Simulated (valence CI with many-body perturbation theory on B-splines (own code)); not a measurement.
# Md67+: electric-dipole lines

Level of theory: configuration interaction combined with many-body perturbation theory (CI+MBPT): six valence electrons over a frozen Dirac-Fock core [Ar] 3d10, a basis of 9 s, 9 p, 8 d, 6 f, 3 g, 1 h functions for each j, with the one-electron correlation potential Σ1 (screened to all orders), the two-electron term Σ2, the three-electron term Σ3, Breit, model QED; selected single and double excitations, second order for the rest, scaled by the run's own slope (own B-spline code, finite nucleus).

The last digits are not significant, and no measured levels were compared; by estimate large intervals hold to a few tenths of a per cent, small ones and those within an open d or f shell to about a per cent. Among the levels kept, up to 680 cm⁻¹ of a level comes from second order outside the variational space, and about a tenth of that is noise between levels of different J, which matters for small intervals.

Lines 51 to 100 of 181 in falling wavelength, among levels below 58.919 Ry, chosen from the strongest by gf and those to the six lowest levels. Wavelengths and rates use the calculated energies. Electric multipoles are in the length gauge with retardation, E1 and E2 with the static RPA response of the core. Weak lines are less certain than strong ones. Lines between different terms over intervals too small for the method are left out, as are lines whose strength nearly cancels. The highest levels of a list are the least certain.

Levels are named by their leading jj configuration (3d3/2^4 stands for four electrons in 3d with j = 3/2), which in mixed levels can hold well under half, so a name can repeat and another be missing. Letters in brackets count levels of one name in rising energy.

| λ vac (nm) | Upper | Lower | A (s⁻¹) | S (a.u.) with core polarisation | S without |
| --- | --- | --- | --- | --- | --- |
| 8.319 | (4s^2 4p1/2 4p3/2^2 4d3/2) J=4 | (4s^2 4p1/2^2 4d3/2 4d5/2) J=3 | 6.77e+06 | 1.73e-05 | 1.81e-05 |
| 8.308 | (4s^2 4p1/2^2 4d3/2^2) J=2 | (4s^2 4p1/2^2 4p3/2 4d5/2) J=2 | 8.21e+06 | 1.16e-05 | 1.22e-05 |
| 8.160 | (4s^2 4p1/2 4p3/2^2 4d3/2) J=2 [b] | (4s^2 4p1/2^2 4d3/2 4d5/2) J=2 | 1.89e+06 | 2.54e-06 | 2.65e-06 |
| 8.059 | (4s^2 4p1/2 4p3/2^3) J=2 | (4s^2 4p1/2^2 4p3/2 4d5/2) J=2 | 1.86e+07 | 2.40e-05 | 2.55e-05 |
| 7.604 | (4s^2 4p1/2 4p3/2^2 4d3/2) J=2 [c] | (4s^2 4p1/2^2 4d3/2 4d5/2) J=1 | 9.93e+05 | 1.08e-06 | 1.15e-06 |
| 7.473 | (4s^2 4p1/2 4p3/2^2 4d3/2) J=1 [b] | (4s^2 4p1/2^2 4d3/2 4d5/2) J=1 | 6.02e+06 | 3.72e-06 | 3.96e-06 |
| 7.406 | (4s^2 4p1/2 4p3/2^2 4d3/2) J=2 [c] | (4s^2 4p1/2^2 4d3/2 4d5/2) J=2 | 7.27e+06 | 7.29e-06 | 7.73e-06 |
| 7.388 | (4s^2 4p1/2 4p3/2^2 4d3/2) J=3 [b] | (4s^2 4p1/2^2 4d3/2 4d5/2) J=4 | 7.73e+05 | 1.08e-06 | 1.15e-06 |
| 7.281 | (4s^2 4p1/2 4p3/2^2 4d3/2) J=1 [b] | (4s^2 4p1/2^2 4d3/2 4d5/2) J=2 | 9.23e+06 | 5.27e-06 | 5.60e-06 |
| 7.245 | (4s^2 4p1/2 4p3/2^2 4d3/2) J=3 [b] | (4s^2 4p1/2^2 4d3/2 4d5/2) J=3 | 7.77e+06 | 1.02e-05 | 1.08e-05 |
| 7.127 | (4s^2 4p1/2 4p3/2^2 4d3/2) J=2 [c] | (4s^2 4p1/2^2 4d3/2 4d5/2) J=3 | 4.31e+06 | 3.85e-06 | 4.10e-06 |
| 6.972 | (4s 4p1/2^2 4p3/2^3) J=2 | (4s^2 4p1/2 4p3/2^3) J=2 | 2.92e+10 | 2.44e-02 | 2.57e-02 |
| 6.796 | (4s 4p1/2^2 4p3/2^3) J=2 | (4s^2 4p1/2^2 4d3/2^2) J=2 | 1.26e+08 | 9.73e-05 | 1.03e-04 |
| 6.734 | (4s 4p1/2^2 4p3/2^3) J=2 | (4s^2 4p1/2 4p3/2^3) J=1 | 3.79e+10 | 2.85e-02 | 3.00e-02 |
| 6.287 | (4s 4p1/2^2 4p3/2^3) J=1 | (4s^2 4p1/2 4p3/2^3) J=2 | 9.30e+10 | 3.42e-02 | 3.59e-02 |
| 6.144 | (4s 4p1/2^2 4p3/2^3) J=1 | (4s^2 4p1/2^2 4d3/2^2) J=2 | 3.59e+08 | 1.23e-04 | 1.30e-04 |
| 6.093 | (4s 4p1/2^2 4p3/2^3) J=1 | (4s^2 4p1/2 4p3/2^3) J=1 | 1.91e+10 | 6.41e-03 | 6.74e-03 |
| 5.146 | (4s^2 4p1/2 4p3/2^2 4d3/2) J=2 [a] | (4s^2 4p1/2 4p3/2^3) J=2 | 1.16e+10 | 3.89e-03 | 4.06e-03 |
| 5.139 | (4s^2 4p1/2 4p3/2^2 4d3/2) J=1 [a] | (4s^2 4p1/2 4p3/2^3) J=2 | 3.88e+10 | 7.79e-03 | 8.13e-03 |
| 5.130 | (4s^2 4p1/2^2 4d3/2 4d5/2) J=3 | (4s^2 4p1/2^2 4p3/2 4d5/2) J=3 | 9.03e+09 | 4.21e-03 | 4.39e-03 |
| 5.125 | (4s^2 4p1/2^2 4d3/2 4d5/2) J=2 | (4s^2 4p1/2^2 4p3/2 4d5/2) J=1 | 1.36e+10 | 4.51e-03 | 4.71e-03 |
| 5.060 | (4s^2 4p1/2^2 4d3/2 4d5/2) J=4 | (4s^2 4p1/2^2 4p3/2 4d5/2) J=3 | 5.44e+09 | 3.13e-03 | 3.27e-03 |
| 5.050 | (4s^2 4p1/2 4p3/2^2 4d3/2) J=2 [a] | (4s^2 4p1/2^2 4d3/2^2) J=2 | 2.43e+07 | 7.74e-06 | 8.02e-06 |
| 5.043 | (4s^2 4p1/2 4p3/2^2 4d3/2) J=1 [a] | (4s^2 4p1/2^2 4d3/2^2) J=2 | 1.53e+08 | 2.91e-05 | 3.03e-05 |
| 5.034 | (4s^2 4p1/2^2 4d3/2 4d5/2) J=1 | (4s^2 4p1/2^2 4p3/2 4d5/2) J=1 | 1.21e+10 | 2.28e-03 | 2.38e-03 |
| 5.025 | (4s^2 4p1/2^2 4p3/2 4d3/2) J=1 | (4s^2 4p1/2^2 4p3/2^2) J=0 | 2.63e+10 | 4.93e-03 | 5.14e-03 |
| 5.019 | (4s^2 4p1/2 4p3/2^2 4d3/2) J=3 [a] | (4s^2 4p1/2 4p3/2^3) J=2 | 1.58e+10 | 6.89e-03 | 7.18e-03 |
| 5.015 | (4s^2 4p1/2 4p3/2^2 4d3/2) J=2 [a] | (4s^2 4p1/2 4p3/2^3) J=1 | 4.34e+09 | 1.35e-03 | 1.41e-03 |
| 5.009 | (4s^2 4p1/2 4p3/2^2 4d3/2) J=1 [a] | (4s^2 4p1/2 4p3/2^3) J=1 | 1.01e+10 | 1.88e-03 | 1.96e-03 |
| 4.994 | (4s^2 4p1/2^2 4d3/2 4d5/2) J=2 | (4s^2 4p1/2^2 4p3/2 4d5/2) J=3 | 2.19e+10 | 6.74e-03 | 7.02e-03 |
| 4.986 | (4s^2 4p1/2 4p3/2^2 4d3/2) J=0 | (4s^2 4p1/2 4p3/2^3) J=1 | 7.85e+10 | 4.80e-03 | 5.00e-03 |
| 4.927 | (4s^2 4p1/2 4p3/2^2 4d3/2) J=3 [a] | (4s^2 4p1/2^2 4d3/2^2) J=2 | 2.26e+07 | 9.34e-06 | 9.42e-06 |
| 4.927 | (4s^2 4p1/2 4p3/2^3) J=1 | (4s^2 4p1/2^2 4p3/2 4d3/2) J=1 | 4.48e+06 | 7.94e-07 | 8.78e-07 |
| 4.901 | (4s^2 4p1/2^2 4d3/2^2) J=2 | (4s^2 4p1/2^2 4p3/2 4d3/2) J=3 | 3.14e+10 | 9.12e-03 | 9.50e-03 |
| 4.899 | (4s^2 4p1/2 4p3/2^3) J=1 | (4s^2 4p1/2^2 4p3/2 4d3/2) J=0 | 3.62e+06 | 6.30e-07 | 6.60e-07 |
| 4.894 | (4s^2 4p1/2^2 4d3/2^2) J=2 | (4s^2 4p1/2^2 4p3/2 4d3/2) J=1 | 3.72e+10 | 1.07e-02 | 1.12e-02 |
| 4.873 | (4s^2 4p1/2^2 4p3/2 4d3/2) J=2 | (4s^2 4p1/2^2 4p3/2^2) J=2 | 3.92e+10 | 1.12e-02 | 1.16e-02 |
| 4.824 | (4s^2 4p1/2^2 4d3/2 4d5/2) J=3 | (4s^2 4p1/2^2 4p3/2 4d5/2) J=2 | 2.63e+10 | 1.02e-02 | 1.06e-02 |
| 4.813 | (4s^2 4p1/2 4p3/2^3) J=2 | (4s^2 4p1/2^2 4p3/2 4d3/2) J=3 | 1.08e+08 | 2.96e-05 | 3.09e-05 |
| 4.808 | (4s^2 4p1/2 4p3/2^3) J=1 | (4s^2 4p1/2^2 4p3/2 4d3/2) J=2 | 2.77e+05 | 4.56e-08 | 5.19e-08 |
| 4.806 | (4s^2 4p1/2 4p3/2^3) J=2 | (4s^2 4p1/2^2 4p3/2 4d3/2) J=1 | 2.50e+08 | 6.85e-05 | 7.21e-05 |
| 4.777 | (4s^2 4p1/2^2 4d3/2^2) J=2 | (4s^2 4p1/2^2 4p3/2 4d3/2) J=2 | 4.19e+10 | 1.13e-02 | 1.17e-02 |
| 4.757 | (4s^2 4p1/2^2 4p3/2 4d3/2) J=1 | (4s^2 4p1/2^2 4p3/2^2) J=2 | 6.58e+10 | 1.05e-02 | 1.09e-02 |
| 4.751 | (4s^2 4p1/2^2 4p3/2 4d3/2) J=3 | (4s^2 4p1/2^2 4p3/2^2) J=2 | 1.11e+10 | 4.12e-03 | 4.30e-03 |
| 4.738 | (4s^2 4p1/2 4p3/2^2 4d3/2) J=2 [b] | (4s^2 4p1/2 4p3/2^3) J=2 | 1.35e+10 | 3.54e-03 | 3.70e-03 |
| 4.704 | (4s^2 4p1/2^2 4d3/2 4d5/2) J=2 | (4s^2 4p1/2^2 4p3/2 4d5/2) J=2 | 1.14e+09 | 2.93e-04 | 3.06e-04 |
| 4.694 | (4s^2 4p1/2 4p3/2^3) J=2 | (4s^2 4p1/2^2 4p3/2 4d3/2) J=2 | 2.03e+08 | 5.17e-05 | 5.44e-05 |
| 4.690 | (4s^2 4p1/2^2 4d3/2 4d5/2) J=3 | (4s^2 4p1/2^2 4p3/2 4d5/2) J=4 | 2.40e+10 | 8.54e-03 | 8.89e-03 |
| 4.656 | (4s^2 4p1/2 4p3/2^2 4d3/2) J=2 [b] | (4s^2 4p1/2^2 4d3/2^2) J=2 | 5.09e+07 | 1.27e-05 | 1.31e-05 |
| 4.632 | (4s^2 4p1/2^2 4d3/2 4d5/2) J=4 | (4s^2 4p1/2^2 4p3/2 4d5/2) J=4 | 6.39e+10 | 2.82e-02 | 2.94e-02 |

The run behind this took 13 min on one thread of Intel Xeon at 2.3 GHz. The host was shared with other jobs.
